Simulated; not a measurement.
Values are calculated unless marked as measured or tabulated.
Br2+, configuration [Ar] 3d10 4s2 4p3. Level of theory: Dirac Kohn-Sham, B86b exchange with PBE correlation, spin-unpolarised, spherical densities, finite nucleus; open shells are shared between the two j in proportion to 2j + 1; Fermi nuclear charge, rms radius 4.1629 fm (a radial shooting solver on a logarithmic mesh with Libxc functionals).

Unscreened Slater integrals over Kohn-Sham orbitals (cm^-1). Large and small components are both included.

\begin{tabular}{lr}
integral & value \\ \hline
F0(4p3/2,4p3/2) & 106240 \\
F2(4p3/2,4p3/2) & 56052 \\
F0(4p3/2,4p1/2) & 107110 \\
G2(4p3/2,4p1/2) & 56452 \\
F0(4p3/2,4s1/2) & 114070 \\
G1(4p3/2,4s1/2) & 76036 \\
F0(4p3/2,3d5/2) & 137820 \\
F2(4p3/2,3d5/2) & 29093 \\
G1(4p3/2,3d5/2) & 9868.0 \\
G3(4p3/2,3d5/2) & 9083.1 \\
F0(4p1/2,4p1/2) & 108000 \\
F0(4p1/2,4s1/2) & 115190 \\
G1(4p1/2,4s1/2) & 77478 \\
F0(4p1/2,3d5/2) & 139920 \\
G3(4p1/2,3d5/2) & 9455.1 \\
F0(4s1/2,4s1/2) & 124280 \\
F0(4s1/2,3d5/2) & 158100 \\
G2(4s1/2,3d5/2) & 13964 \\
F0(3d5/2,3d5/2) & 341180 \\
F2(3d5/2,3d5/2) & 163110 \\
F4(3d5/2,3d5/2) & 102560 \\
\end{tabular}

The run behind this took 0.14 s on one thread (processor not recorded).
